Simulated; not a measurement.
Molecule: BCl, charge 1, multiplicity 2. SMILES: [Cl+][B]

Atoms: B1, Cl2. Bonds: B1-Cl2.

Optimised bond lengths (Å) and angles (degrees) at several levels: HF/def2-TZVP with the program; r2SCAN/def2-TZVP with the program; PBE0/def2-TZVP with the program.

```
coordinate  HF/def2-TZVP  r2SCAN/def2-TZVP  PBE0/def2-TZVP
----------  ------------  ----------------  --------------
B1-Cl2                 …             1.600           1.596
```

### Question
Fill in the missing entries.

### Answer

- B1-Cl2, HF/def2-TZVP: 1.593
